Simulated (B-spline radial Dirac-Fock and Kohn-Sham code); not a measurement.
## Magnetic form factor of the 5f shell of Pu⁺

System: Pu⁺, configuration [Rn] 5f6 7s1.

Input of the calculation (task.json; shells as n, l, electrons):

```json
{"items": [{
  "Z": 94,
  "q": 1,
  "cfg": [[1, 0, 2], [2, 0, 2], [2, 1, 6], [3, 0, 2], [3, 1, 6], [3, 2, 10], [4, 0, 2], [4, 1, 6], [4, 2, 10], [4, 3, 14], [5, 0, 2], [5, 1, 6], [5, 2, 10], [5, 3, 6], [6, 0, 2], [6, 1, 6], [7, 0, 1]],
  "A": 244,
  "rrms": 5.8948,
  "do": ["scatter"],
  "s": [0.0, 0.05, 0.1, 0.15, 0.2, 0.25, 0.3, 0.35, 0.4, 0.45, 0.5, 0.6, 0.7, 0.8, 0.9, 1.0, 1.1, 1.2, 1.4, 1.6, 1.8, 2.0, 2.5, 3.0, 3.5, 4.0, 5.0, 6.0],
  "pz": [0, 0.1, 0.14, 0.19, 0.27, 0.38, 0.52, 0.73, 1.0, 1.4, 2.0, 2.7, 3.8, 5.3, 7.4, 10.0, 14.0, 20.0, 28.0, 39.0, 54.0],
  "hv_scatter": [1000, 10000, 17479.3, 30000, 50000, 100000, 200000, 1000000]
}]}
```

Launch: `python xray_run.py task.json out`

Calculated with a radial B-spline solver, using configuration-average Dirac-Fock orbitals. ⟨j_K⟩ is the integral of the 5f radial density with the spherical Bessel function j_K(4πsr), s = sin θ/λ.

```
s (Å⁻¹)     ⟨j0⟩     ⟨j2⟩    ⟨j4⟩    ⟨j6⟩
      0   1.0000   0.0000  0.0000  0.0000
   0.05   0.9578   0.0167  0.0002  0.0000
    0.1   0.8450   0.0589  0.0022  0.0001
   0.15   0.6932   0.1101  0.0086  0.0006
    0.2   0.5336   0.1553  0.0200  0.0023
   0.25   0.3871   0.1869  0.0350  0.0056
    0.3   0.2639   0.2029  0.0513  0.0105
   0.35   0.1670   0.2050  0.0669  0.0168
    0.4   0.0950   0.1963  0.0802  0.0239
   0.45   0.0444   0.1802  0.0905  0.0312
    0.5   0.0112   0.1595  0.0974  0.0384
    0.6  -0.0186   0.1141  0.1015  0.0506
    0.7  -0.0201   0.0725  0.0953  0.0587
    0.8  -0.0103   0.0403  0.0827  0.0623
    0.9   0.0017   0.0182  0.0672  0.0618
      1   0.0115   0.0049  0.0515  0.0581
    1.1   0.0178  -0.0018  0.0373  0.0523
    1.2   0.0208  -0.0039  0.0253  0.0453
    1.4   0.0195  -0.0012  0.0089  0.0307
    1.6   0.0139   0.0039  0.0011  0.0182
```

Radial moments of the shell: ⟨r²⟩ = 2.361, ⟨r⁴⟩ = 13.14, ⟨r⁶⟩ = 157.4 in powers of bohr.
